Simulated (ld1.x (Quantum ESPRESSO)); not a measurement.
Values are calculated unless marked as measured or tabulated.
**Hardness and transferability of assorted potentials**

Generated with ld1.x 7.5 (TM, RRKJ, ultrasoft, PAW), atompaw 4.2 or ONCVPSP 4.0.1. The cutoff is in Ry: for ld1.x and atompaw files where the sum of valence levels is converged to 10 mRy in a Bessel basis, for ONCV files where the hardest occupied wave has 1 mHa per electron of residual kinetic energy. The error is the largest all-electron minus pseudo excitation energy over each file’s own four to seven test configurations (ionisations up to +4, promotions, holes and added fractions of an electron), all of which were solved. The labels leave out finer settings (local radius, basis sizes, second energies), which also bear on the numbers. Spin-polarised tests are not counted. The rows are a selection from randomly drawn settings: files with unsolved tests, undetermined cutoffs or missed reference levels are left out.

A true bound ghost makes a file unfit for plane-wave use even where its test errors are small: the radial tests pick states by their node count and pass the ghost by.

```tsv
element	potential	cutoff (Ry)	largest error (meV)	bound ghosts
Br	TM, PBEsol, scalar-relativistic, rc 1.45/1.50/1.55 (spd), local smoothed, core correction yes, reference 4s2 4p4	45	-19	none
W	PAW, PBE, scalar-relativistic, rc 3.15/4.60/2.20 (spd), local smoothed, core correction yes, reference 5d4 6s2 6p0	18	-181	none
Pt	TM, PBE, non-relativistic, rc 2.92/3.60/1.36 (spd), local s, core correction yes, reference 5d9 6s0.75 6p0	55	-127	none
Cf	TM, Wu–Cohen, scalar-relativistic, rc 3.05/3.60/2.30 (spd), local smoothed, core correction yes, reference 6d1 7s2 7p0	10	-149	none
```

Q: Fill in the row for Sb: TM, BLYP, fully relativistic, rc 1.60/1.70/1.30 (spd), local s, core correction yes, reference 5s2 5p3.

A: cutoff 45 Ry, largest error -457 meV, bound ghosts: p3/2, p1/2.

Q: Fill in the row for Sc: TM, LDA (PZ), fully relativistic, rc 3.15/1.80/2.15 (spd), local smoothed, core correction yes, reference 3p6 3d1 4s1.5 4p0.

A: cutoff 40 Ry, largest error -372 meV, bound ghosts: none.

Q: Fill in the row for Cd: TM semilocal, PBE, scalar-relativistic, rc 1.90/2.60/1.20 (spd), local p, core correction no, reference 4d10 5s2 5p0.

A: cutoff 90 Ry, largest error +97 meV, bound ghosts: none.

Run times: 7 timed runs behind this needed 1.3 to 3.4 s of wall time each (median 1.9 s), on one thread (processor not recorded).
